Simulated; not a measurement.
The numbers below are computed, except where a source is named.
All-electron atom: Ir III in [Xe] 4f14 5d6 6s1 (not the ground configuration).

Level of theory: scalar-relativistic Kohn-Sham, LDA (Slater exchange, Perdew-Wang correlation), spin-polarised, spherical densities, point nucleus; open shells are filled with parallel spins first (spin-orbit coupling, left out, can overturn this in heavy ions) (a radial shooting solver on a logarithmic mesh with Libxc functionals).

Energy parts (eV):
| part | energy |
|---|---|
| total | -484810.78 |
| kinetic | 539005.03 |
| electron-nucleus | -1201826.00 |
| Hartree | 187138.87 |
| exchange-correlation | -9128.68 |

Orbitals (lengths in bohr, moments of r in powers of bohr; r(max) is where P^2 peaks; r(90%) holds 90 % of the orbital's charge):
orbital,occ.,eigenvalue (eV),r(max),<1/r>,r(90%)
1s up,1,-76097.58,0.01083,92.18,0.0318
1s down,1,-76097.55,0.01083,92.18,0.0318
2s up,1,-13330.86,0.06233,21.59,0.114
2s down,1,-13330.59,0.06233,21.59,0.114
2p up,3,-11587.49,0.05139,19.35,0.108
2p down,3,-11587.26,0.05139,19.35,0.108
3s up,1,-3133.782,0.1758,7.998,0.279
3s down,1,-3133.639,0.1758,7.998,0.279
3p up,3,-2624.146,0.1746,7.334,0.286
3p down,3,-2623.996,0.1746,7.334,0.286
3d up,5,-2062.523,0.1420,6.916,0.269
3d down,5,-2062.314,0.1421,6.916,0.269
4s up,1,-684.5849,0.3973,3.420,0.608
4s down,1,-684.2934,0.3973,3.419,0.608
4p up,3,-517.3956,0.4176,3.095,0.655
4p down,3,-517.0992,0.4176,3.095,0.654
4d up,5,-312.1452,0.4262,2.766,0.716
4d down,5,-311.7920,0.4263,2.767,0.715
5s up,1,-120.1743,0.8904,1.380,1.40
5s down,1,-118.2007,0.8876,1.388,1.39
4f up,7,-83.8838,0.3944,2.314,0.871
4f down,7,-83.3554,0.3942,2.320,0.865
5p up,3,-76.8046,1.002,1.171,1.64
5p down,3,-74.3852,0.9978,1.180,1.63
5d up,5,-28.2316,1.283,0.8218,2.41
5d down,1,-25.3414,1.273,0.8226,2.44
6s up,1,-24.0222,2.204,0.5173,3.53
6s down,0,-21.6664,2.238,0.5003,3.66

The highest occupied level is 6s up at -24.022 eV. The density falls to 0.001 e/bohr^3 at r = 3.80 bohr.

Timing: the calculation behind this took 0.37 s of wall time on one thread (processor not recorded).
